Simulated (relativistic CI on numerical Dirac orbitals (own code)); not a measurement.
**Electric-dipole lines of Lv⁹²⁺**

Calculated at this level of theory: Dirac-Coulomb-Breit CI, orbitals from a KLI potential per configuration, a model potential for QED, unscaled Slater integrals (own radial code, finite nucleus).

CI space (outside the closed core [Ne]): 3s²3p⁶3d⁶, 3s²3p⁵3d⁷, 3s²3p⁴3d⁸, 3s3p⁶3d⁷, 3p⁶3d⁸, 3s²3p⁶3d⁵4s, 3s3p⁵3d⁸, 3s²3p⁶3d⁵4p, 3s²3p⁶3d⁵4d, 3s²3p⁴3d⁷4s, 3s²3p⁵3d⁶4s, 3s²3p⁶3d⁵4f, 3s²3p⁶3d⁴4s², 3s²3p⁴3d⁷4p, 3s²3p⁶3d⁴4s4p, 3s²3p⁵3d⁶4p, 3s²3p⁴3d⁷4d, 3s²3p⁶3d⁵5s, 3s²3p⁵3d⁵4s², 3s²3p⁵3d⁶4d, 3s²3p⁶3d⁵5d, 3s²3p⁶3d⁵6s, 3p⁶3d⁷4p. Levels of other configurations are missing.

| λ vac (nm) | Lower | Upper | A (s⁻¹) | gf | Branching (%) |
| --- | --- | --- | --- | --- | --- |
| 0.21673 | 3s²3p⁶3d⁶ ³F4 [1] | 3s²3p⁵3d⁶4s ³D°3 [273] | 1.75e+14 | 8.63e-01 | 85.0 |
| 0.21784 | 3s²3p⁶3d⁶ ³F4 [1] | 3s²3p⁵3d⁶4s ³D°3 [263] | 1.07e+14 | 5.31e-01 | 69.9 |
| 0.21813 | 3s²3p⁶3d⁶ ³F4 [1] | 3s²3p⁵3d⁶4s ³F°4 [259] | 1.41e+14 | 9.03e-01 | 97.3 |
| 0.21928 | 3s²3p⁶3d⁶ ⁵D4 [4] | 3s²3p⁵3d⁶4s ⁵D°4 [398] | 1.72e+14 | 1.11e+00 | 92.7 |
| 0.21941 | 3s²3p⁶3d⁶ ⁵D3 [5] | 3s²3p⁵3d⁶4s ³F°3 [397] | 1.63e+14 | 8.23e-01 | 89.6 |
| 0.21951 | 3s²3p⁶3d⁶ ³F4 [1] | 3s²3p⁵3d⁶4s ³F°4 [244] | 1.88e+14 | 1.22e+00 | 99.6 |
| 0.21969 | 3s²3p⁶3d⁶ ⁵D4 [4] | 3s²3p⁵3d⁶4s ⁷D°5 [388] | 1.10e+14 | 8.73e-01 | 89.7 |
| 0.21970 | 3s²3p⁶3d⁶ ³H6 [6] | 3s²3p⁵3d⁶4s ³I°7 [395] | 1.07e+14 | 1.16e+00 | 98.4 |
| 0.21985 | 3s²3p⁶3d⁶ ⁵D3 [5] | 3s²3p⁵3d⁶4s ⁵F°4 [385] | 1.57e+14 | 1.02e+00 | 94.6 |
| 0.21986 | 3s²3p⁶3d⁶ ³P2 [2] | 3s²3p⁵3d⁶4s ³D°3 [248] | 2.41e+14 | 1.22e+00 | 95.0 |
| 0.21988 | 3s²3p⁶3d⁶ ³H6 [6] | 3s²3p⁵3d⁶4s ³I°7 [390] | 2.02e+14 | 2.20e+00 | 99.7 |
| 0.21989 | 3s²3p⁶3d⁶ ³F4 [1] | 3s²3p⁵3d⁶4s ⁵F°5 [233] | 1.27e+14 | 1.01e+00 | 99.8 |
| 0.21999 | 3s²3p⁶3d⁶ ⁵D3 [5] | 3s²3p⁵3d⁶4s ⁵F°4 [384] | 1.23e+14 | 8.05e-01 | 96.1 |
| 0.22011 | 3s²3p⁶3d⁶ ⁵D4 [4] | 3s²3p⁵3d⁶4s ⁵F°5 [380] | 1.76e+14 | 1.41e+00 | 98.2 |
| 0.22023 | 3s²3p⁶3d⁶ ³F4 [1] | 3s²3p⁵3d⁶4s ³G°5 [231] | 1.86e+14 | 1.49e+00 | 99.6 |
| 0.22041 | 3s²3p⁶3d⁶ ³G5 [7] | 3s²3p⁵3d⁶4s ³H°6 [382] | 1.30e+14 | 1.23e+00 | 72.5 |
| 0.23577 | 3s²3p⁶3d⁶ ³P2 [2] | 3s²3p⁶3d⁵4p ³D°3 [209] | 1.01e+14 | 5.90e-01 | 87.1 |
| 0.23584 | 3s²3p⁶3d⁶ ³F4 [1] | 3s²3p⁶3d⁵4p ³F°4 [203] | 8.53e+13 | 6.40e-01 | 98.7 |
| 0.23619 | 3s²3p⁶3d⁶ ³H6 [6] | 3s²3p⁶3d⁵4p ³H°6 [307] | 1.22e+14 | 1.32e+00 | 68.0 |
| 0.23650 | 3s²3p⁶3d⁶ ³F4 [1] | 3s²3p⁶3d⁵4p ³G°5 [195] | 6.53e+13 | 6.03e-01 | 97.1 |
| 0.29909 | 3s²3p⁶3d⁶ ¹I6 [21] | 3s²3p⁵3d⁷ ³G°5 [213] | 2.49e+14 | 3.68e+00 | 56.0 |
| 0.29912 | 3s²3p⁶3d⁶ ³H5 [19] | 3s²3p⁵3d⁷ ³F°4 [212] | 1.72e+14 | 2.07e+00 | 40.5 |
| 0.30040 | 3s²3p⁵3d⁷ ³H°6 [60] | 3s²3p⁴3d⁸ ³G5 [362] | 3.01e+14 | 4.47e+00 | 60.5 |
| 0.30068 | 3s²3p⁵3d⁷ ³I°7 [51] | 3s²3p⁴3d⁸ ³H6 [346] | 3.52e+14 | 6.19e+00 | 69.4 |
| 0.30093 | 3s²3p⁶3d⁶ ³D3 [10] | 3s²3p⁵3d⁷ ³D°2 [158] | 1.75e+14 | 1.19e+00 | 45.4 |
| 0.30097 | 3s²3p⁶3d⁶ ³H6 [6] | 3s²3p⁵3d⁷ ³G°5 [156] | 2.44e+14 | 3.64e+00 | 61.9 |
| 0.30116 | 3s²3p⁶3d⁶ ³G5 [7] | 3s²3p⁵3d⁷ ³G°5 [156] | 1.12e+14 | 1.68e+00 | 28.5 |
| 0.30149 | 3s²3p⁶3d⁶ ⁵D4 [4] | 3s²3p⁵3d⁷ ³F°4 [155] | 1.23e+14 | 1.51e+00 | 33.4 |
| 0.30152 | 3s²3p⁶3d⁶ ¹G4 [12] | 3s²3p⁵3d⁷ ³F°3 [160] | 2.33e+14 | 2.23e+00 | 60.2 |
| 0.30164 | 3s²3p⁶3d⁶ ⁵D3 [5] | 3s²3p⁵3d⁷ ³F°4 [155] | 1.04e+14 | 1.28e+00 | 28.2 |
| 0.30230 | 3s²3p⁶3d⁶ ³G5 [7] | 3s²3p⁵3d⁷ ³F°4 [155] | 9.80e+13 | 1.21e+00 | 26.6 |
| 0.30331 | 3s²3p⁶3d⁶ ¹I6 [21] | 3s²3p⁵3d⁷ ³I°6 [198] | 1.37e+14 | 2.45e+00 | 79.2 |
| 0.31401 | 3s²3p⁵3d⁷ ⁵G°6 [22] | 3s3p⁶3d⁷ ⁵F5 [177] | 2.66e+14 | 4.32e+00 | 60.6 |
| 0.31403 | 3s²3p⁵3d⁷ ³F°4 [33] | 3s3p⁶3d⁷ ³D3 [182] | 2.61e+14 | 2.71e+00 | 59.8 |
| 0.31408 | 3s²3p⁵3d⁷ ⁵G°6 [44] | 3s3p⁶3d⁷ ⁵F5 [264] | 2.20e+14 | 3.58e+00 | 56.7 |
| 0.31434 | 3s²3p⁵3d⁷ ⁵G°5 [43] | 3s3p⁶3d⁷ ⁵F4 [261] | 2.40e+14 | 3.21e+00 | 58.8 |
| 0.97757 | 3s²3p⁶3d⁶ ³F4 [1] | 3s²3p⁵3d⁷ ³D°3 [38] | 1.64e+13 | 1.65e+00 | 91.1 |
| 0.97853 | 3s²3p⁶3d⁶ ⁵D4 [4] | 3s²3p⁵3d⁷ ³G°3 [65] | 9.78e+12 | 9.82e-01 | 67.7 |
| 0.97932 | 3s²3p⁶3d⁶ ³H6 [6] | 3s²3p⁵3d⁷ ³G°5 [69] | 1.48e+13 | 2.35e+00 | 81.8 |
| 0.98002 | 3s²3p⁶3d⁶ ³G5 [7] | 3s²3p⁵3d⁷ ³F°4 [70] | 1.44e+13 | 1.86e+00 | 82.5 |
| 0.99337 | 3s²3p⁶3d⁶ ¹I6 [21] | 3s²3p⁵3d⁷ ¹H°5 [97] | 1.37e+13 | 2.24e+00 | 86.0 |
| 0.99645 | 3s²3p⁶3d⁶ ³F4 [1] | 3s²3p⁵3d⁷ ³F°4 [36] | 1.35e+13 | 1.81e+00 | 99.0 |
| 1.0123 | 3s²3p⁶3d⁶ ⁵D3 [5] | 3s²3p⁵3d⁷ ³D°3 [57] | 7.93e+12 | 8.53e-01 | 89.6 |
| 1.0157 | 3s²3p⁶3d⁶ ³H6 [6] | 3s²3p⁵3d⁷ ³H°6 [60] | 8.24e+12 | 1.66e+00 | 96.3 |
| 1.0169 | 3s²3p⁶3d⁶ ⁵D4 [4] | 3s²3p⁵3d⁷ ³F°4 [55] | 5.34e+12 | 7.45e-01 | 79.0 |

Terms are leading LS components. Brackets give the number of a level in order of energy, since labels repeat. The list gives strong lines, with weight on those to low levels, without lines whose two gauges differ by over a factor of 2.5, among the lowest 400 of 9974 levels, so that lines to higher ones, which can be the strongest, are missing. Levels whose partners in the same complex of configurations lie outside the list can be far off, and so can their lines. Rates are taken at the computed energies, electric ones in the length gauge.

At this charge energies of transitions that change n are usually good to better than 1 %, and those within a shell (Δn = 0) to a few per cent.

LS names give the leading component of a level, which can be under half, so a name can repeat, a term be missing and a line seem to break the LS rules.

Run time: the calculation behind this needed 28 s on one thread (processor not recorded).
